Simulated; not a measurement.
Two structures of CH₄Cl₂Si, singlet, reached by relaxing down either side of one saddle point (PBE0-D4/def2-TZVP). Energies are electronic, without zero-point energy. Computed with an electronic-structure code (basis: def2-TZVPP and def2-QZVPP); correlated methods freeze the cores. Extrapolation: Hartree–Fock as exp(−7.88 √X), correlation as X^−2.97. First:

```
atom    x (Å)    y (Å)    z (Å)
 Si1  -0.8129   0.0792   0.0832
 Cl2  -1.6188  -1.8009  -0.0361
  C3   1.0053   0.0015  -0.2333
  H4   1.1960  -0.4004  -1.2312
  H5  -1.5430   0.9332  -0.8761
 Cl6  -1.1603   0.8280   1.9586
  H7   1.4409   1.0013  -0.1669
  H8   1.4929  -0.6418   0.5018
```

Second:

```
8
angstrom
Si -0.5524 0.9875 0.4576
Cl -0.4231 -2.6346 -1.1197
C 0.9131 0.3237 -0.0736
H -0.0115 -1.4665 -0.6918
H -1.4900 1.7477 -0.3840
Cl -1.2943 0.7131 2.3159
H 1.2632 0.5440 -1.0768
H 1.5952 -0.2149 0.5725
```

**Question.** Which bonds change from the first to the second?

**Answer.** CH₄Cl₂Si ([CH3][SiH]([Cl])[Cl]) → CH₃ClSi ([CH2][SiH][Cl]) + HCl; bonds formed: Cl2–H4; bonds broken: Si1–Cl2, C3–H4.

**Question.** Give the saddle point's structure and its height above each. (An estimate is asked for; the value comes from the calculation.)

**Answer.** The calculation gives: 3.694 eV above the first and 0.327 eV above the second (CCSD(T) at an estimated basis limit (MP2 extrapolated from triple and quadruple zeta, plus CCSD(T) − MP2 in triple zeta)).
```
atom    x (Å)    y (Å)    z (Å)
 Si1  -0.5647   0.6483   0.3091
 Cl2  -0.9796  -1.9783  -0.7583
  C3   1.0527   0.2813  -0.1134
  H4   0.1488  -1.1143  -0.5546
  H5  -1.5657   1.2362  -0.5929
 Cl6  -1.3149   0.3310   2.1492
  H7   1.4440   0.6429  -1.0588
  H8   1.7794  -0.0471   0.6197
```

The T1 diagnostic stays at or below 0.014.

Labels in which every atom is bracketed show which atoms are joined, not bond orders.

For scale, one of the runs: CCSD(T)/def2-TZVPP, 213 basis functions, launched by `dft run in.yaml --threads 4 --pin off --events-out ev --progress --plain --max-ram 9574MiB`. Hardware: 4 CPU threads of an Intel Xeon Platinum 8375C, shared host. Wall time 33 s; peak host memory 2.7 GiB.
